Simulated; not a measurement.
Reactions of CClF2NSi, SMILES `N#C[Si](F)(F)Cl`.

Isolated molecules relaxed with PBE0-D4/def2-TZVP; ΔE leaves out vibrations. CCSD(T)/CBS adds triple-zeta CCSD(T) − MP2 to the extrapolated MP2 energy (def2 sets, frozen cores). This one scheme is used for every species, atoms too. Functionals use def2-TZVPP. Open shells (•) are unrestricted, without spin–orbit coupling. Spin–orbit coupling would lower the free atoms: a little for F. For Br, Ge outer-core shells are correlated without core-valence functions, so the limit isn't a true one: a few kJ/mol of doubt a bond, and 10 to 20 or more in all where bonds break to atoms. Scalar relativity is left out up to krypton. One conformer a species, not always the lowest.

| reaction | HF/CBS(def2) (kJ/mol) | ωB97X-V (kJ/mol) | ωB97M-V (kJ/mol) | CCSD(T)/CBS(def2) (kJ/mol) |
| --- | --- | --- | --- | --- |
| `N#C[Si](F)(F)Cl` + CH₄ → `C[Si](F)(Cl)C#N` + H–F | 152 | 130 | 130 | 128 |
| `N#C[Si](F)(F)Cl` → F• + `N#C[Si](F)Cl`• | 516 | 669 | 676 | 683 |
| `N#C[Si](F)(F)Cl` + `C[S][GeH2][Cl]` → `F[Si](F)(Cl)[S][GeH2][Cl]` + `CC#N` | -81 | -88 | -88 | -82 |
| `N#C[Si](F)(F)Cl` + `C#N` → `N#C[Si](F)(F)C#N` + HCl | 81 | 80 | 81 | 78 |
| `N#C[Si](F)(F)Cl` + NH₃ → `N[Si](F)(F)Cl` + `C#N` | -59 | -52 | -52 | -50 |
| `N#C[Si](F)(F)Cl` + HCl → `N#C[Si](F)(Cl)Cl` + H–F | 70 | 52 | 51 | 49 |
| `N#C[Si](F)(F)Cl` + `[SiH3]N[SiH2]Cl` → `F[Si](F)(Cl)N[SiH2]Cl` + `N#C[SiH3]` | -44 | -42 | -41 | -40 |
| `N#C[Si](F)(F)Cl` + H–F → `N#C[Si](F)(F)F` + HCl | -72 | -53 | -52 | -52 |
| `N#C[Si](F)(F)Cl` + HBr → `F[Si](F)(Cl)Br` + `C#N` | -61 | -63 | -63 | -64 |
| `N#C[Si](F)(F)Cl` + `Cc1cccs1` → `C[Si](F)(F)C#N` + `Clc1cccs1` | 125 | 111 | 112 | 115 |

Largest T1 diagnostic: 0.017, for `N#C[Si](F)Cl`•.

Wall-clock times of runs on species here (2 to 12 atoms): PBE0-D4/def2-TZVPP single point (23 runs), 0.15 to 16 s each on 2 to 4 threads, plus one NVIDIA H100 GPU for 2 of the runs; PBE0-D4/def2-TZVP vibrational analysis (21 runs), 1.2 s to 3.9 min each on 2 to 4 threads, plus one NVIDIA H100 GPU for 3 of the runs. They ran on various AMD EPYC, Arm Neoverse and Intel Xeon processors (where recorded). Some hosts and some GPUs were shared, and the program was a development build.
